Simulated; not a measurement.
Neutral iridium, 77 electrons, occupied as [Xe] 4f14 5d6.75 6s2 6d0.25 (fractional occupations, a model configuration).

Method: Dirac Kohn-Sham, PBE, spin-unpolarised, spherical densities, finite nucleus; open shells are shared between the two j in proportion to 2j + 1; Fermi nuclear charge, rms radius 5.4032 fm; computed with a radial shooting solver on a logarithmic mesh with Libxc functionals.

Energy parts (eV):
total: -485844.88
kinetic: 553337.10
electron-nucleus: -1218919.05
Hartree: 189227.29
exchange-correlation: -9490.22

Orbitals (lengths in bohr, moments of r in powers of bohr; r(90%) holds 90 % of the orbital's charge):
[
 {"orbital": "1s1/2", "occ.": "2", "eigenvalue (eV)": "-75985.38", "<r>": "0.01744", "<r^2>": "0.0004197", "r(90%)": "0.0318", "small-component weight": "8.50e-02"},
 {"orbital": "2s1/2", "occ.": "2", "eigenvalue (eV)": "-13285.19", "<r>": "0.07297", "<r^2>": "0.006361", "r(90%)": "0.114", "small-component weight": "1.94e-02"},
 {"orbital": "2p1/2", "occ.": "2", "eigenvalue (eV)": "-12729.75", "<r>": "0.06017", "<r^2>": "0.004517", "r(90%)": "0.100", "small-component weight": "1.95e-02"},
 {"orbital": "2p3/2", "occ.": "4", "eigenvalue (eV)": "-11102.27", "<r>": "0.06848", "<r^2>": "0.005710", "r(90%)": "0.111", "small-component weight": "1.74e-02"},
 {"orbital": "3s1/2", "occ.": "2", "eigenvalue (eV)": "-3108.876", "<r>": "0.1899", "<r^2>": "0.04139", "r(90%)": "0.279", "small-component weight": "6.44e-03"},
 {"orbital": "3p1/2", "occ.": "2", "eigenvalue (eV)": "-2859.221", "<r>": "0.1801", "<r^2>": "0.03783", "r(90%)": "0.271", "small-component weight": "6.39e-03"},
 {"orbital": "3p3/2", "occ.": "4", "eigenvalue (eV)": "-2502.874", "<r>": "0.1954", "<r^2>": "0.04431", "r(90%)": "0.292", "small-component weight": "5.79e-03"},
 {"orbital": "3d3/2", "occ.": "4", "eigenvalue (eV)": "-2084.753", "<r>": "0.1705", "<r^2>": "0.03413", "r(90%)": "0.265", "small-component weight": "5.68e-03"},
 {"orbital": "3d5/2", "occ.": "6", "eigenvalue (eV)": "-2007.741", "<r>": "0.1752", "<r^2>": "0.03590", "r(90%)": "0.271", "small-component weight": "5.52e-03"},
 {"orbital": "4s1/2", "occ.": "2", "eigenvalue (eV)": "-665.0188", "<r>": "0.4233", "<r^2>": "0.2024", "r(90%)": "0.608", "small-component weight": "2.16e-03"},
 {"orbital": "4p1/2", "occ.": "2", "eigenvalue (eV)": "-559.5260", "<r>": "0.4267", "<r^2>": "0.2074", "r(90%)": "0.620", "small-component weight": "2.06e-03"},
 {"orbital": "4p3/2", "occ.": "4", "eigenvalue (eV)": "-475.2533", "<r>": "0.4604", "<r^2>": "0.2411", "r(90%)": "0.668", "small-component weight": "1.84e-03"},
 {"orbital": "4d3/2", "occ.": "4", "eigenvalue (eV)": "-302.0373", "<r>": "0.4719", "<r^2>": "0.2578", "r(90%)": "0.706", "small-component weight": "1.64e-03"},
 {"orbital": "4d5/2", "occ.": "6", "eigenvalue (eV)": "-286.3928", "<r>": "0.4832", "<r^2>": "0.2701", "r(90%)": "0.722", "small-component weight": "1.58e-03"},
 {"orbital": "5s1/2", "occ.": "2", "eigenvalue (eV)": "-100.0330", "<r>": "0.9785", "<r^2>": "1.075", "r(90%)": "1.40", "small-component weight": "5.20e-04"},
 {"orbital": "5p1/2", "occ.": "2", "eigenvalue (eV)": "-66.8778", "<r>": "1.064", "<r^2>": "1.281", "r(90%)": "1.55", "small-component weight": "4.39e-04"},
 {"orbital": "4f5/2", "occ.": "6", "eigenvalue (eV)": "-66.1308", "<r>": "0.5314", "<r^2>": "0.3459", "r(90%)": "0.862", "small-component weight": "1.19e-03"},
 {"orbital": "4f7/2", "occ.": "8", "eigenvalue (eV)": "-63.0113", "<r>": "0.5390", "<r^2>": "0.3562", "r(90%)": "0.875", "small-component weight": "1.17e-03"},
 {"orbital": "5p3/2", "occ.": "4", "eigenvalue (eV)": "-53.2702", "<r>": "1.163", "<r^2>": "1.533", "r(90%)": "1.69", "small-component weight": "3.73e-04"},
 {"orbital": "5d3/2", "occ.": "2.7", "eigenvalue (eV)": "-10.0155", "<r>": "1.651", "<r^2>": "3.256", "r(90%)": "2.59", "small-component weight": "1.91e-04"},
 {"orbital": "5d5/2", "occ.": "4.05", "eigenvalue (eV)": "-8.7612", "<r>": "1.724", "<r^2>": "3.564", "r(90%)": "2.72", "small-component weight": "1.77e-04"},
 {"orbital": "6s1/2", "occ.": "2", "eigenvalue (eV)": "-7.9556", "<r>": "2.822", "<r^2>": "9.092", "r(90%)": "4.19", "small-component weight": "6.26e-05"},
 {"orbital": "6d3/2", "occ.": "0.1", "eigenvalue (eV)": "-0.2756", "<r>": "22.77", "<r^2>": "566.8", "r(90%)": "31.7", "small-component weight": "3.41e-07"},
 {"orbital": "6d5/2", "occ.": "0.15", "eigenvalue (eV)": "-0.2753", "<r>": "22.80", "<r^2>": "568.1", "r(90%)": "31.7", "small-component weight": "3.43e-07"}
]

The highest occupied level is 6d5/2 at -0.275 eV. The electron density at the nucleus is 1.821e+06 e/bohr^3. Summed over all electrons, <r^2> = 204.2 bohr^2, which gives a Langevin (diamagnetic) susceptibility term of -162 x 10^-6 cm^3/mol. The density falls to 0.001 e/bohr^3 at r = 4.44 bohr.

Run on one thread of a shared host, so times are rough (Arm Neoverse N1): 0.71 s of CPU time, 0.71 s wall, 55 iterations on 2440 mesh points.
